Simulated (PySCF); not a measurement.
Several orderings of computed values.

Each SMILES stands for a single optimised conformer of the isolated species, non-relativistic unless stated; the electronic structure was computed with PySCF and density fitting.

Dipoles, sizes and rotational constants follow the conformer. The torsions of the flexible species, by atom-mapped SMILES:
- `[CH3:1][O:2][c:3]1[cH:4][cH:5][c:6]([C:7](=[O:8])[F:9])[o:10]1`: C1–O2–C3–C4 180°, C5–C6–C7–O8 0°
- `[CH3:1][CH:2]([CH3:3])[C@@H:4]([CH3:5])[O-:6]`: C1–C2–C4–C5 59°
- `[CH3:1][CH2:2][C:3]([CH3:4])([CH3:5])[PH-:6]`: C1–C2–C3–C4 179°, H–P6–C3–C2 -59°
- `[F:1]/[CH:2]=[CH:3]/[CH2:4][O:5][CH:6]([F:7])[F:8]`: C2–C3–C4–O5 -10°, C3–C4–O5–C6 -76°, C4–O5–C6–F7 140°
- `[CH3:1][C:2]([CH3:3])=[P:4][c:5]1[cH:6][cH:7][cH:8][s:9]1`: C2–P4–C5–C6 -176°
- `[CH3:1][SiH2:2][CH2:3][Si@@H:4]([Cl:5])[N:6]([SiH3:7])[SiH3:8]`: C1–Si2–C3–Si4 -178°, Si2–C3–Si4–Cl5 65°, C3–Si4–N6–Si7 -159°
- `[CH3:1][CH2:2][c:3]1[cH:4][n:5]2[c:6]([F:7])[cH:8][cH:9][cH:10][c:11]2[n:12]1`: C1–C2–C3–C4 -94°
- `[OH:1][c:2]1[cH:3][cH:4][n:5]2[cH:6][cH:7][cH:8][c:9]2[cH:10]1`: H–O1–C2–C3 180°
- `[F:1][C:2]([F:3])([F:4])[C@@H:5]1[CH2:6][CH2:7][O:8]1`: F1–C2–C5–C6 171°
- `[O:1]=[CH:2][c:3]1[cH:4][cH:5][n:6][n:7]1[CH:8]1[CH2:9][CH2:10]1`: O1–C2–C3–C4 180°, N6–N7–C8–C9 -34°

Question: Rank by smallest rotational constant, lowest first (GFN2-xTB).
A. `CC(C)=Pc1cccs1`
B. `F/C=C/COC(F)F`
C. `CC(C)[C@@H](C)[O-]`
D. `COc1ccc(C(=O)F)o1`
E. `C[SiH2]C[Si@@H](Cl)N([SiH3])[SiH3]`
F. `CCc1cn2c(F)cccc2n1`
G. `CCC(C)(C)[PH-]`

Answer: E (0.363 GHz), F (0.515 GHz), A (0.609 GHz), D (0.683 GHz), B (0.885 GHz), G (1.913 GHz), C (1.979 GHz).

Question: Rank by dipole moment, highest first (PBE0/pcSseg-1 at GFN2-xTB geometries).
A. `FC(F)(F)[C@@H]1CCO1`
B. `CC(=Pc1cccs1)C`
C. `c1(O)ccn2c(c1)ccc2`
D. `C[SiH2]C[Si@@H](Cl)N([SiH3])[SiH3]`
E. `F/C=C/COC(F)F`
F. `COC1=CC=C(C(=O)F)O1`

Answer: F (4.84 D), A (3.10 D), E (2.60 D), D (2.03 D), B (1.25 D), C (0.53 D).

Question: By how much do the two ends of that ranking differ?

Answer: By 4.31 D, between `COc1ccc(C(=O)F)o1` and `Oc1ccn2cccc2c1`.

Question: Rank by HOMO–LUMO gap, lowest first (PBE0/pcSseg-1 at GFN2-xTB geometries).
A. `Oc1ccn2cccc2c1`
B. `F/C=C/COC(F)F`
C. `C[SiH2]C[Si@@H](Cl)N([SiH3])[SiH3]`
D. `O=CC1=CC=NN1C1CC1`
E. `CCC1=CN2C(F)=CC=CC2=N1`
F. `FC(F)(F)[C@@H]1CCO1`

Answer: A (4.61 eV), E (5.32 eV), D (5.44 eV), C (7.60 eV), B (7.83 eV), F (9.21 eV).

Question: Give the two extremes of that set in kcal/mol.

Answer: `Oc1ccn2cccc2c1`: 106 kcal/mol; `FC(F)(F)[C@@H]1CCO1`: 212 kcal/mol.

Question: Rank by HOMO energy, highest first (PBE0/pcSseg-1 at GFN2-xTB geometries).
A. `O=Cc1ccnn1C1CC1`
B. `COc1ccc(C(=O)F)o1`
C. `CCc1cn2c(F)cccc2n1`
D. `CC(C)=Pc1cccs1`
E. `F/C=C/COC(F)F`
F. `C[SiH2]C[Si@@H](Cl)N([SiH3])[SiH3]`
G. `Oc1ccn2cccc2c1`

Answer: G (-5.27 eV), D (-6.13 eV), C (-6.26 eV), B (-6.78 eV), A (-7.28 eV), F (-7.58 eV), E (-7.85 eV).

Timing: 10 timed runs behind this (PBE0/pcSseg-1 NMR shielding; inputs of 13 to 22 atoms) took 20 s to 2.1 min of wall time each (median 48 s), on one thread of various AMD EPYC, Arm Neoverse and Intel Xeon processors (where recorded). Some hosts were shared, so the times are rough.
